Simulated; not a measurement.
The numbers below are computed, except where a source is named.
A nucleus of charge 84.5 with 83 electrons, configuration [Hg] 6p3. Level of theory: Dirac Kohn-Sham, PBE, spin-unpolarised, spherical densities, finite nucleus; open shells fill j = l - 1/2 first; Fermi nuclear charge, rms radius 5.5628 fm (a radial shooting solver on a logarithmic mesh with Libxc functionals).

Unscreened Slater integrals over Kohn-Sham orbitals (hartree). Large and small components are both included.

integral            value
F0(6p3/2,6p3/2)   0.34981
F2(6p3/2,6p3/2)   0.19041
F0(6p3/2,6p1/2)   0.36857
G2(6p3/2,6p1/2)   0.19355
F0(6p3/2,6s1/2)   0.39103
G1(6p3/2,6s1/2)   0.23036
F0(6p3/2,5d5/2)   0.43185
F2(6p3/2,5d5/2)   0.13326
G1(6p3/2,5d5/2)  0.045609
G3(6p3/2,5d5/2)  0.040465
F0(6p1/2,6p1/2)   0.39205
F0(6p1/2,6s1/2)   0.42108
G1(6p1/2,6s1/2)   0.28240
F0(6p1/2,5d5/2)   0.47707
G3(6p1/2,5d5/2)  0.061388
F0(6s1/2,6s1/2)   0.45979
F0(6s1/2,5d5/2)   0.54299
G2(6s1/2,5d5/2)   0.11111
F0(5d5/2,5d5/2)   0.77551
F2(5d5/2,5d5/2)   0.40765
F4(5d5/2,5d5/2)   0.27382

Cost: the run behind this took 0.19 s of wall time on one thread (processor not recorded).
